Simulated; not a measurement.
The numbers below are computed, except where a source is named.
Species: the chromium ion Cr10+. Configuration: [Ne] 3s2 3p2. Code: a radial shooting solver on a logarithmic mesh with Libxc functionals. Model: non-relativistic Kohn-Sham, SOGGA, spin-polarised, spherical densities, point nucleus; open shells are filled with parallel spins first.

Local quantities along the radius. ELF = 1/(1 + alpha^2) is the electron localisation function; alpha = (tau - tau_W)/tau_unif compares the Pauli kinetic energy density with that of the uniform gas (summed over spins).

```
   r/bohr * ELF (the largest magnitude, 1, reaches the edge; | marks zero)
 0.003701 |                                                      *
  0.00463 |                                                      *
 0.005793 |                                                      *
 0.007306 |                                                      *
  0.00914 |                                                      *
  0.01143 |                                                      *
  0.01431 |                                                      *
  0.01804 |                                                      *
  0.02257 |                                                      *
  0.02824 |                                                      *
  0.03561 |                                                     *
  0.04455 |                                                    *
  0.05574 |                                              *
  0.06973 |                                *
  0.08794 |                 *
     0.11 |              *
   0.1376 |                       *
   0.1736 |                                      *
   0.2172 |                                             *
   0.2717 |                                              *
   0.3399 |                                    *
   0.4286 |           *
   0.5363 |        *
   0.6709 |                                 *
   0.8461 |                                                *
    1.059 |                                               *
    1.324 |                                  *
    1.657 |        *
    2.089 *
    2.614 *
```

On this mesh the ELF has minima near r = 0.098, 0.48 bohr, which separate the shells, and maxima near 0.24 (0.86), 0.95 (0.89).

Time and hardware: the calculation behind this took 0.09 s on one thread (processor not recorded).
